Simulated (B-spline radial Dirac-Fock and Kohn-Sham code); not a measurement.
**Es: non-radiative channels of the N4 vacancy**

System: atomic einsteinium, [Rn] 5f11 7s2.

Method: independent-particle radiative and Coulomb Auger rates from relativistic LDA hole-state orbitals, with Dirac-Fock energies. Computed with a radial B-spline solver. Kinetic energies are configuration averages from the vacuum level; the two-hole energies are estimated from single-hole states.

```
transition  kinetic energy (eV)  width (meV)  share (%)
   N4-N6O1                    –          831       11.9
   N4-N6O2                    –          771       11.0
   N4-N7O2                    –          108        1.5
   N4-N6O3                    –          866       12.4
   N4-N6O4                    –          868       12.4
   N4-N6O5                    –          900       12.9
   N4-N7O4                    –          918       13.1
   N4-N6P1                    –          163        2.3
   N4-N6P2                    –          124        1.8
   N4-O1O4                425.6         80.8        1.2
   N4-N6P3                    –          113        1.6
   N4-N6O6                    –         67.1        1.0
   N4-O3O4                596.3          122        1.7
   N4-O4O4                717.8         80.9        1.2
   N4-O4O5                730.9          157        2.2
   N4-O4O7                865.1         89.8        1.3
```

A dash stands for an energy that rests on an unreliable hole state.

Coster-Kronig rates are the weakest part of this model and often come out 1.5 to 2.5 times too large. Channels within a few eV of threshold rest on estimated energies and may be closed in reality. The listed channels hold 90 % of the non-radiative rate. Summed by principal shells, of 6.99 eV in all: NNO 80.9 %, NOO 11.5 %, NNP 6.5 %, NOP 0.8 %, NNQ 0.3 %.
